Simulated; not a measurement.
Q: These are the eigenvalues of the occupied orbitals of an atom or ion with whole-number occupations (eV). Method: non-relativistic Kohn-Sham, TPSS, spin-polarised, spherical densities, point nucleus; meta-GGA in the generalised Kohn-Sham scheme; computed with a radial shooting solver on a logarithmic mesh with Libxc functionals.

1s down: -85415.31
1s up: -85415.29
2s up: -14695.79
2s down: -14694.84
2p up: -14176.61
2p down: -14175.91
3s up: -3723.368
3s down: -3723.072
3p up: -3474.914
3p down: -3474.579
3d up: -3013.054
3d down: -3012.379
4s up: -1019.899
4s down: -1019.402
4p up: -908.8243
4p down: -908.2235
4d up: -703.7102
4d down: -702.8497
4f up: -423.9165
4f down: -422.8174
5s up: -344.8342
5s down: -338.8935
5p up: -303.8172
5p down: -297.6938
5d up: -232.6446

Which element is it, and in what charge state? The configuration may be excited. Open shells, if any, are filled with parallel spins first.

A: Z = 85, astatine, charge +12: At12+ in [Xe] 4f14 5d5. The list shows which subshells hold electrons but not how many an open one holds; the 1s level, -3139 hartree, gives Z - s = 79.2 by -(Z - s)^2/2, which with screening narrows Z to a few neighbours, and the depths of the outer levels then fix element, charge and occupations together.

Cost: the calculation behind this took 0.24 s (wall time) on one thread (processor not recorded).
